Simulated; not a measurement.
Mulliken charges of CH$_{5}$NOSW (`[CH3][W]([NH2])(=[O])=[S]`) from r2SCAN/def2-TZVPP (PBE0-D4/def2-TZVP geometry).

```json
{"atom": "C1", "x (Å)": "-1.522", "y (Å)": "-0.232", "z (Å)": "0.239", "charge (e)": "-0.409"}
{"atom": "W2", "x (Å)": "0.315", "y (Å)": "0.363", "z (Å)": "-0.614", "charge (e)": "0.892"}
{"atom": "N3", "x (Å)": "1.721", "y (Å)": "-0.319", "z (Å)": "0.515", "charge (e)": "-0.463"}
{"atom": "O4", "x (Å)": "0.337", "y (Å)": "-0.366", "z (Å)": "-2.148", "charge (e)": "-0.388"}
{"atom": "S5", "x (Å)": "0.270", "y (Å)": "2.501", "z (Å)": "-0.682", "charge (e)": "-0.300"}
{"atom": "H6", "x (Å)": "-2.351", "y (Å)": "0.111", "z (Å)": "-0.385", "charge (e)": "0.104"}
{"atom": "H7", "x (Å)": "-1.559", "y (Å)": "-1.324", "z (Å)": "0.303", "charge (e)": "0.087"}
{"atom": "H8", "x (Å)": "-1.635", "y (Å)": "0.194", "z (Å)": "1.238", "charge (e)": "0.093"}
{"atom": "H9", "x (Å)": "2.176", "y (Å)": "0.225", "z (Å)": "1.234", "charge (e)": "0.195"}
{"atom": "H10", "x (Å)": "2.248", "y (Å)": "-1.153", "z (Å)": "0.299", "charge (e)": "0.190"}
```

**Question.** By hand: the dipole of these point charges (1 e Å = 4.8032 D).

**Answer.** Σ q r = (0.214, -0.303, 0.553) e Å, of length 0.666 e Å = 3.20 D.

**Question.** How does the dipole of the full density compare? (Best estimate.)

**Answer.** The program gave: (0.271, -0.499, 0.687) e Å, 4.28 D; the point charges give 0.75 times that, at 7° from its direction.

Point charges leave out the atoms' own dipoles, such as those of lone pairs, and Mulliken's split depends on the basis, so the two needn't agree.

Wall times of runs on this molecule (10 atoms): PBE0-D4/def2-TZVPP single point, 3 s; PBE0-D4/def2-TZVP relaxation, 25 s; PBE0-D4/def2-TZVP vibrational analysis, 2.4 min. They ran on 4 threads of Arm Neoverse V2. The hosts were shared with other jobs. The program was a development build.
